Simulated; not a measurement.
Ionisation ladder of osmium, from Os44+ to Os65+. Each ion is in the ground configuration listed by NIST, and IE = E(next ion) - E(this ion). All-electron calculation, scalar-relativistic Kohn-Sham, exchange-only LDA, spin-polarised, spherical densities, point nucleus; open shells are filled with parallel spins first (spin-orbit coupling, left out, can overturn this in heavy ions). Program: a radial shooting solver on a logarithmic mesh with Libxc functionals.

species,configuration,"IE, Delta-SCF (eV)",-e(HOMO) (eV),HOMO,<r> HOMO (bohr),"IE, NIST (eV)",kind,error (eV)
Os44+,[Ar] 3d10 4s2 4p2,2265.5,2238.3,4p up,0.391,2336,theory,-70.5
Os45+,[Ar] 3d10 4s2 4p1,2321.8,2295.0,4p up,0.389,2400,theory,-78.2
Os46+,[Ar] 3d10 4s2,2562.5,2536.5,4s,0.378,2552,theory,+10.5
Os47+,[Ar] 3d10 4s1,2626.8,2600.5,4s up,0.376,2616,semi-emp.,+11.3
Os48+,[Ar] 3d10,4401.6,4338.7,3d,0.171,4374,theory,+27.6
Os49+,[Ar] 3d9,4532.8,4469.3,3d down,0.169,4501,theory,+31.8
Os50+,[Ar] 3d8,4665.0,4601.0,3d down,0.168,4635,theory,+30.0
Os51+,[Ar] 3d7,4798.0,4733.7,3d down,0.167,4779,theory,+19.0
Os52+,[Ar] 3d6,4931.7,4867.2,3d down,0.166,4917,theory,+14.7
Os53+,[Ar] 3d5,5104.8,5037.9,3d up,0.164,5052,theory,+52.8
Os54+,[Ar] 3d4,5244.1,5176.6,3d up,0.163,5280,theory,-35.9
Os55+,[Ar] 3d3,5384.3,5316.4,3d up,0.162,5421,theory,-36.7
Os56+,[Ar] 3d2,5525.4,5457.1,3d up,0.161,5575,theory,-49.6
Os57+,[Ar] 3d1,5667.0,5598.5,3d up,0.160,5717,theory,-50.0
Os58+,[Ar],6231.2,6172.1,3p,0.179,6115,theory,+116.2
Os59+,[Ne] 3s2 3p5,6356.0,6297.2,3p down,0.178,6240,theory,+116.0
Os60+,[Ne] 3s2 3p4,6478.9,6421.2,3p down,0.177,6376,theory,+102.9
Os61+,[Ne] 3s2 3p3,6640.0,6579.0,3p up,0.176,6503,theory,+137.0
Os62+,[Ne] 3s2 3p2,6767.7,6707.0,3p up,0.176,7039,theory,-271.3
Os63+,[Ne] 3s2 3p1,6893.5,6833.8,3p up,0.175,7185,theory,-291.5
Os64+,[Ne] 3s2,7485.8,7432.5,3s,0.177,7468,theory,+17.8
Os65+,[Ne] 3s1,7624.1,7570.2,3s up,0.177,7610,theory,+14.1

Reference values: NIST Atomic Spectra Database (exp. = measured, semi-emp. = semi-empirical, theory = theoretical value adopted there). Errors are taken from the NIST values before rounding. The ionisation energy per charge of the ion left behind rises most, in proportion, at Os48+ ([Ar] 3d10), from 54.725 to 89.829 eV. Open shells are spherical and high-spin; term and fine-structure splittings are not resolved. Spin-orbit splitting is averaged out at the scalar-relativistic level.

Cost: 23 timed runs behind this needed 0.07 to 0.16 s of wall time each (median 0.13 s), on one thread (processor not recorded).
